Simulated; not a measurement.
The numbers below are computed, except where a source is named.
All-electron atom: Co4+ in [Ne] 3s1.75 3p6 3d5 4f0.25 (fractional occupations, a model configuration). Code: a radial shooting solver on a logarithmic mesh with Libxc functionals. Model: scalar-relativistic Kohn-Sham, SCAN, spin-polarised, spherical densities, finite nucleus; open shells are filled with parallel spins first; meta-GGA in the generalised Kohn-Sham scheme; Fermi nuclear charge, rms radius 3.7875 fm.

Local quantities along the radius. ELF = 1/(1 + alpha^2) is the electron localisation function; alpha = (tau - tau_W)/tau_unif compares the Pauli kinetic energy density with that of the uniform gas (summed over spins); r v_xc is r times the local exchange-correlation potential of spin up (hartree bohr, multiplicative part alone). tau is taken from the large components.

| r (bohr) | ELF | alpha | r v_xc |
|---|---|---|---|
| 0.00282 | 1.000 | 0.01705 | -0.1086 |
| 0.003731 | 1.000 | 0.01784 | -0.1309 |
| 0.004936 | 1.000 | 0.01919 | -0.1596 |
| 0.006531 | 1.000 | 0.02136 | -0.1957 |
| 0.008642 | 0.999 | 0.02482 | -0.2403 |
| 0.01143 | 0.999 | 0.03045 | -0.2941 |
| 0.01513 | 0.998 | 0.04006 | -0.3567 |
| 0.02002 | 0.997 | 0.05769 | -0.4268 |
| 0.02628 | 0.992 | 0.09182 | -0.4997 |
| 0.03477 | 0.972 | 0.1701 | -0.5811 |
| 0.046 | 0.883 | 0.3645 | -0.7033 |
| 0.06086 | 0.588 | 0.8374 | 0.4342 |
| 0.08053 | 0.305 | 1.509 | -0.6165 |
| 0.1066 | 0.349 | 1.367 | -0.7049 |
| 0.141 | 0.643 | 0.7457 | -1.054 |
| 0.1865 | 0.812 | 0.4809 | -1.051 |
| 0.2468 | 0.761 | 0.5597 | -1.149 |
| 0.324 | 0.355 | 1.349 | -0.9294 |
| 0.4286 | 0.218 | 1.893 | -0.9917 |
| 0.5672 | 0.630 | 0.7658 | -1.361 |
| 0.7504 | 0.799 | 0.5020 | -1.409 |
| 0.9929 | 0.729 | 0.6090 | -1.340 |
| 1.314 | 0.435 | 1.140 | -1.820 |
| 1.738 | 0.088 | 3.225 | -0.4955 |
| 2.3 | 0.003 | 16.90 | -0.3742 |
| 3.043 | 0.002 | 21.21 | -0.3612 |
| 3.994 | 0.004 | 16.56 | -0.3764 |
| 5.285 | 0.002 | 22.65 | -0.3338 |
| 6.993 | 0.000 | 60.28 | -0.1978 |
| 9.252 | 0.000 | 378.4 | -0.06409 |

On this mesh the ELF has minima near r = 0.092, 0.37 bohr, which separate the shells, and maxima near 0.21 (0.82), 0.75 (0.80).

Cost: the run behind this took 0.23 s of wall time on one thread (processor not recorded).
